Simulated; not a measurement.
Reaction (formal exchange of groups at the Si–Cl bond): `CB[SiH2]Cl` + `[AlH2][SiH2]Cl` → `CB[SiH2][SiH2][AlH2]` + Cl₂

Computed with an electronic-structure code on PBE0-D4/def2-TZVP structures; ΔE is electronic, products minus reactants. CCSD(T)/CBS is the MP2 limit (def2-TZVPP, def2-QZVPP) plus CCSD(T) − MP2 in def2-TZVPP, frozen cores. This one scheme is used for every species. Functionals use def2-TZVPP. Each species was taken in one conformer, which may not be the lowest.

`CB[SiH2]Cl`:

```xyz
10

C    -0.030    0.550    1.490
B     0.577   -0.292    0.337
Si   -0.242   -0.256   -1.502
Cl    0.454   -1.754   -2.745
H    -0.717    1.349    1.207
H    -0.622   -0.187    2.062
H     0.713    0.927    2.198
H     1.520   -0.996    0.561
H     0.070    1.046   -2.158
H    -1.724   -0.386   -1.450
```

`[AlH2][SiH2]Cl`:

Cartesian coordinates in Å:
```
Al -1.258 -0.692 -0.091
Si 0.999 0.268 0.066
Cl 0.586 2.315 0.084
H -2.081 -0.982 1.233
H -1.918 -0.913 -1.516
H 1.909 0.027 -1.085
H 1.764 -0.023 1.309
```

`CB[SiH2][SiH2][AlH2]`:

Cartesian coordinates in Å:
```
C -0.506 -0.431 1.650
B -0.263 1.077 1.320
Si 1.046 1.536 -0.124
Si 0.165 0.321 -1.935
Al -0.362 -1.869 -0.966
H 0.244 -1.136 1.255
H -1.504 -0.695 1.265
H -0.582 -0.626 2.726
H -0.959 1.882 1.871
H 1.290 2.977 -0.405
H 2.348 0.875 0.195
H 1.171 0.262 -3.035
H -1.040 1.030 -2.457
H 0.819 -2.865 -0.593
H -1.867 -2.340 -0.766
```

Cl₂:

Cartesian coordinates in Å:
```
Cl 0.775 0.522 -0.330
Cl -0.775 -0.522 0.330
```

```csv
level,ΔE (kcal/mol)
r2SCAN0-D4,80.0
BLYP,77.5
BHLYP,85.5
HF/def2-SVP,93.9
```

Problem. What does CCSD(T)/CBS give? (Estimate.)

Solution. The calculation gave: +79.1 kcal/mol. The listed levels differ from it by 0.9, -1.6, 6.4, 14.8 kcal/mol.

Problem. What do rigid-rotor, harmonic-oscillator terms from PBE0-D4/def2-TZVP frequencies (298.15 K, 1 bar) make of the CCSD(T)/CBS value? (Best estimate.)

Solution. The calculation gave: ΔZPE = -0.6 kcal/mol, ΔH = +78.5 kcal/mol, ΔS = -44 J/(mol·K), ΔG = +81.6 kcal/mol. Modes under 50 cm⁻¹ make the entropy rough.

Largest T1 diagnostic among the species: 0.014.

In def2-TZVPP, CCSD(T) changes the Hartree–Fock value by −14.4 kcal/mol (the triples alone add −2.3 kcal/mol) and MP2 changes it by −9.5 kcal/mol. Leaving LDA and LC-ωPBE aside and taking each functional with its dispersion term where it has one, the values, not all of them listed here, spread over 12.7 kcal/mol, from revPBE-D4 to BHLYP-D4. LDA lies −3.5 kcal/mol from PBE without D4. The D4 term adds −3.1 kcal/mol with B3LYP and −1.8 kcal/mol with PBE0; it sums over pairs of atoms, weighted by their polarisabilities, and B3LYP, whose exchange is more repulsive, gets the larger term.

B3LYP here is the variant with VWN-RPA as its local correlation; programs differ in this.

CCSD(T)/CBS has its own doubt, a few kJ/mol and more with outer-core shells, so smaller differences from it don't rank the levels.

Wall times of runs on species here (2 to 15 atoms): revPBE-D4/def2-TZVPP single point (4 runs), 0.71 to 3.5 s each; PBE-D4/def2-TZVPP single point (4 runs), 0.86 to 4.2 s each; PBE0-D4/def2-TZVPP single point (4 runs), 0.6 to 6 s each; r2SCAN0-D4/def2-TZVPP single point (4 runs), 1.5 to 9 s each; CCSD(T)/def2-TZVPP single point (4 runs), 1.7 s to 20 min each; PBE0-D4/def2-TZVP vibrational analysis (4 runs), 4.2 s to 5.3 min each. They ran on 2 to 4 threads of various AMD EPYC and Arm Neoverse processors. The hosts were shared, and the program was a development build.
